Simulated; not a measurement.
Species: Cf I. Configuration: [Rn] 5f7 6d3 7s2 (not the ground configuration). All-electron calculation, scalar-relativistic Kohn-Sham, PBE, spin-polarised, spherical densities, finite nucleus; open shells are filled with parallel spins first (spin-orbit coupling, left out, can overturn this in heavy ions); Fermi nuclear charge, rms radius 5.84 fm (estimated from 0.836 A^(1/3) + 0.57 fm). Program: a radial shooting solver on a logarithmic mesh with Libxc functionals.

X-ray form factor f0, the Fourier transform of the density (f0(0) = 98):

sin(theta)/lambda (1/angstrom)  f0 (electrons)
0.05                                    96.345
0.1                                     92.319
0.15                                    87.464
0.2                                     82.586
0.25                                    77.914
0.3                                     73.512
0.4                                     65.659
0.5                                     59.097
0.6                                     53.606
0.8                                     44.879
1                                       38.274
1.25                                    31.980
1.5                                     26.968
2                                       19.542

Cost: the calculation behind this needed 0.46 s (wall time) on one thread (processor not recorded).
